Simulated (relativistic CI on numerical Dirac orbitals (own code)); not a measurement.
**Hyperfine structure of Pa⁷⁷⁺, mass number 231**

Method of calculation: Dirac-Coulomb-Breit CI, KLI orbitals optimised for each configuration, model QED (radiative potential, 1s self-energy scaled to tabulated hydrogen-like ionisation energies), unscaled Slater integrals (own radial code, finite nucleus).

CI space (outside the closed core [Ne]): 3s2 3p2, 3s2 3p 3d, 3s 3p3, 3s2 3d2, 3p4, 3s 3p2 3d, 3p2 3d2, 3s 3p 3d2, 3p3 3d, 3s2 3d 4s, 3s2 3d 4p, 3s2 3p 4s, 3s 3p 3d 4s, 3p3 4s, 3s2 3p 4p, 3s 3p 3d 4p. Levels of other configurations are missing.

Nuclear spin I = 3/2, μ = 1.99 μN, Q = -1.72 b (tables of Stone and Pyykkö). The electronic factors are computed for point nuclear moments, without core polarisation or the Bohr-Weisskopf and QED corrections.

```json
{"Level": "3s2 3p2 3P_1", "E (10³ cm⁻¹)": "7860.5", "A (GHz)": "-1302", "B (GHz)": "-833"}
{"Level": "3s2 3p2 1D_2", "E (10³ cm⁻¹)": "7953.7", "A (GHz)": "2512", "B (GHz)": "-1600"}
{"Level": "3s2 3p 3d 3F°_2", "E (10³ cm⁻¹)": "10164.6", "A (GHz)": "2357", "B (GHz)": "-355"}
{"Level": "3s2 3p2 3P_2", "E (10³ cm⁻¹)": "15897.3", "A (GHz)": "618", "B (GHz)": "-65.9"}
```

Levels with J = 0, under 50 % of one LS term, or S terms without an open s electron are left out. Small factors come from cancelling terms and can be off by tens of per cent or more.

At this charge energies of transitions that change n are usually good to better than 1 %, and those within a shell (Δn = 0) to a few per cent.

Problem. Give the hyperfine levels of 3s2 3p2 3P_1 relative to its centre of gravity.

Solution. With K = F(F + 1) − I(I + 1) − J(J + 1), E = AK/2 + B[¾K(K + 1) − I(I + 1)J(J + 1)]/[2I(2I − 1)J(2J − 1)]: F = 1/2: 2214, F = 3/2: 2135, F = 5/2: -2162 GHz.

LS names give the leading component of a level, which can be under half, so a name can repeat, a term be missing and a line seem to break the LS rules.

The calculation behind this needed 1.2 s of wall time on one thread (processor not recorded).
